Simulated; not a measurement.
The numbers below are computed, except where a source is named.
Trend from Hf to Rn: ionisation energy by Delta-SCF between NIST ground configurations, and size. Code: a radial shooting solver on a logarithmic mesh with Libxc functionals. Model: scalar-relativistic Kohn-Sham, PBE, spin-polarised, spherical densities, finite nucleus; open shells are filled with parallel spins first (spin-orbit coupling, left out, can overturn this in heavy ions); Fermi nuclear charge, rms radius of each element as measured or else 0.836 A^(1/3) + 0.57 fm.

species       configuration  configuration of the ion  IE (eV)  NIST (eV)  kind  -e(HOMO) (eV)  outermost  <r> outermost (bohr)
Hf        [Xe] 4f14 5d2 6s2         [Xe] 4f14 5d1 6s2    6.871      6.825  exp.     3.095 (5d)         6s                  3.53
Ta        [Xe] 4f14 5d3 6s2         [Xe] 4f14 5d3 6s1    7.374      7.550  exp.     4.207 (5d)         6s                  3.42
W         [Xe] 4f14 5d4 6s2         [Xe] 4f14 5d4 6s1    7.530      7.864  exp.     4.759 (6s)         6s                  3.33
Re        [Xe] 4f14 5d5 6s2         [Xe] 4f14 5d5 6s1    7.657      7.834  exp.     4.806 (6s)         6s                  3.26
Os        [Xe] 4f14 5d6 6s2         [Xe] 4f14 5d6 6s1    8.403      8.438  exp.     4.792 (5d)         6s                  3.10
Ir        [Xe] 4f14 5d7 6s2         [Xe] 4f14 5d7 6s1    9.027      8.967  exp.     5.806 (6s)         6s                  2.98
Pt        [Xe] 4f14 5d9 6s1             [Xe] 4f14 5d9    9.508      8.959  exp.     5.622 (5d)         6s                  2.90
Au       [Xe] 4f14 5d10 6s1            [Xe] 4f14 5d10    9.580      9.226  exp.     6.076 (6s)         6s                  2.86
Hg                     [Hg]        [Xe] 4f14 5d10 6s1   10.474     10.438  exp.     6.811 (6s)         6s                  2.70
Tl                 [Hg] 6p1                      [Hg]    5.319      6.108  exp.     2.615 (6p)         6p                  3.81
Pb                 [Hg] 6p2                  [Hg] 6p1    6.988      7.417  exp.     3.939 (6p)         6p                  3.33
Bi                 [Hg] 6p3                  [Hg] 6p2    8.533      7.286  exp.     5.181 (6p)         6p                  3.02
Po                 [Hg] 6p4                  [Hg] 6p3    8.219      8.418  exp.     4.921 (6p)         6p                  2.86
At                 [Hg] 6p5                  [Hg] 6p4    9.950      9.318  exp.     6.354 (6p)         6p                  2.65
Rn                     [Rn]                  [Hg] 6p5   11.588     10.749  exp.     7.717 (6p)         6p                  2.48

Reference values: NIST Atomic Spectra Database (exp. = measured, semi-emp. = semi-empirical, theory = theoretical value adopted there). Open shells are spherical and high-spin; term and fine-structure splittings are not resolved. Spin-orbit splitting is averaged out at the scalar-relativistic level.

Cost: 30 timed runs behind this took 0.35 to 0.41 s of wall time each (median 0.39 s), on one thread (processor not recorded).
